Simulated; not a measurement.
Results of a calculation; reference values are marked as such.
The lawrencium ion Lr86+, 17 electrons, occupied as [Ne] 3s2 3p5. Level of theory: scalar-relativistic Kohn-Sham, PBE, spin-unpolarised, spherical densities, point nucleus (a radial shooting solver on a logarithmic mesh with Libxc functionals).

Unscreened Slater integrals over Kohn-Sham orbitals (hartree). Empty in this configuration: 3d.

F0(3p,3p): 7.3698
F2(3p,3p): 3.6468
F0(3p,3s): 7.4928
G1(3p,3s): 4.8613
F0(3p,2p): 9.7823
F2(3p,2p): 2.5415
G0(3p,2p): 1.0432
G2(3p,2p): 1.1525
F0(3p,2s): 9.6716
G1(3p,2s): 0.85711
F0(3p,3d): 7.6739
F2(3p,3d): 3.6727
G1(3p,3d): 3.8863
G3(3p,3d): 2.6175
F0(3s,3s): 7.6426
F0(3s,2p): 9.9336
G1(3s,2p): 1.0884
F0(3s,2s): 9.8954
G0(3s,2s): 0.88939
F0(3s,3d): 7.8463
G2(3s,3d): 3.3174
F0(2p,2p): 19.897
F2(2p,2p): 9.2989
F0(2p,2s): 19.368
G1(2p,2s): 11.434
F0(2p,3d): 10.382
F2(2p,3d): 3.1836
G1(2p,3d): 3.0396
G3(2p,3d): 1.7488
F0(2s,2s): 19.165
F0(2s,3d): 10.368
G2(2s,3d): 2.3758
F0(3d,3d): 8.2334
F2(3d,3d): 4.2724
F4(3d,3d): 2.7683

Derived for the open shells (J is the average intra-shell exchange parameter used in DFT+U). 3p: J = F2/5 = 0.7294 hartree.

Time and hardware: the calculation behind this took 0.07 s of wall time on one thread (processor not recorded).
